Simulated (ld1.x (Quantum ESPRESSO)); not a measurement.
**Pseudopotential generation for protactinium (Pa): ultrasoft, Wu–Cohen, scalar-relativistic.**

- Element: Pa
- Generator: ld1.x (Quantum ESPRESSO) 7.5
- Type: ultrasoft
- Functional: Wu–Cohen
- Relativity: scalar-relativistic
- Frozen core: [Rn]
- Valence charge: 5
- Reference configuration: 5f2 6d1 7s1.75 7p0.25
- Partial waves: 7s (bound): rcut 3.35, rcutus 3.90 bohr; 7s channel at 0.8 Ry: rcut 3.35, rcutus 3.90 bohr; 7p (bound): rcut 3.55, rcutus 4.50 bohr; 7p channel at 1.1 Ry: rcut 3.55, rcutus 4.50 bohr; 6d (bound): rcut 2.75, rcutus 3.30 bohr; 6d channel at 1.5 Ry: rcut 2.75, rcutus 3.30 bohr; 5f (bound): rcut 1.25, rcutus 1.45 bohr; 5f channel at 2.15 Ry: rcut 1.25, rcutus 1.45 bohr
- Local potential: all-electron potential smoothed inside 4.00 bohr (lloc = -1)
- Core correction: Bessel-smoothed model core inside 1.25 bohr
- Augmentation charge: built from norm-conserving waves at rcut, not smoothed further

**Question.** Does this generation succeed?

**Answer.** No. ld1.x (Quantum ESPRESSO) 7.5 stopped with "run_pseudo: Errors in PS-KS equation": the pseudo-atom solver did not find the valence states with the expected number of nodes, which is the usual sign of a ghost state. Before that it printed "Warning: n=1, l=0 expected 0 nodes, found 1".

The calculation behind this lasted 0.96 s of wall time on one thread (processor not recorded).
